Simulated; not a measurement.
Effect of the nuclear size on the radon ion Rn2+, [Hg] 6p4. All-electron calculation, Dirac Kohn-Sham, PBE, spin-unpolarised, spherical densities, finite nucleus; open shells fill j = l - 1/2 first; Fermi nuclear charge, rms radius 5.6915 fm. Program: a radial shooting solver on a logarithmic mesh with Libxc functionals. The rms radius is varied about that value; shifts are against it.

rms radius (fm),total energy shift (eV),density at nucleus (e/bohr^3),1s1/2 shift (meV),2s1/2 shift (meV),5p1/2 shift (meV),6s1/2 shift (meV),6p1/2 shift (meV),6p3/2 shift (meV),7s1/2 (empty) shift (meV)
4.9801,-47.4,4.011e+06,-18700,-2950,0.096,-6.24,0.394,0.765,-1.18
5.3216,-25.0,3.884e+06,-9870,-1560,0.049,-3.30,0.208,0.405,-0.622
5.6915,0,3.76e+06,0.000,0.000,0.000,0.000,0.000,0.000,0.000
6.1753,34.0,3.614e+06,13400,2120,-0.062,4.48,-0.282,-0.550,0.845
6.3346,45.6,3.57e+06,18000,2840,-0.082,6.00,-0.378,-0.736,1.13

Slopes of the eigenvalues against <r^2> in GHz/fm^2, as finite differences over the two radii next to the reference (eigenvalue slopes, not the field-shift constants of lines): 1s1/2 574000, 2s1/2 90700, 5p1/2 -2.74, 6s1/2 192, 6p1/2 -12.1, 6p3/2 -23.5, 7s1/2 (empty) 36.1.

Run times: 5 timed runs behind this needed 0.24 s of wall time each, on one thread (processor not recorded).
